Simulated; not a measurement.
Q: Coherent X-ray form factor from a spherical all-electron density. Calculated with a radial shooting solver on a logarithmic mesh with Libxc functionals: scalar-relativistic Kohn-Sham, PBE, spin-polarised, spherical densities, point nucleus.

sin(theta)/lambda (1/angstrom),f0 (electrons)
0.05,87.454
0.1,83.713
0.15,79.286
0.2,74.942
0.25,70.840
0.3,66.996
0.4,60.136
0.5,54.271
0.6,49.158
0.8,40.744
1,34.351
1.25,28.210
1.5,23.382
2,17.051

The species is in the configuration that NIST lists as its ground one. Which atom or ion scatters so?

A: The thorium ion Th+, [Rn] 6d1 7s2. Extrapolating in s^2 from the first two rows gives f0(0) = 88.7, near the electron count 89; among species with that count, the fall with angle is slower the higher Z, and the table is that of Z = 90; from so few rows the species is fixed only to a neighbour or two.

The run behind this took 0.28 s of wall time on one thread (processor not recorded).
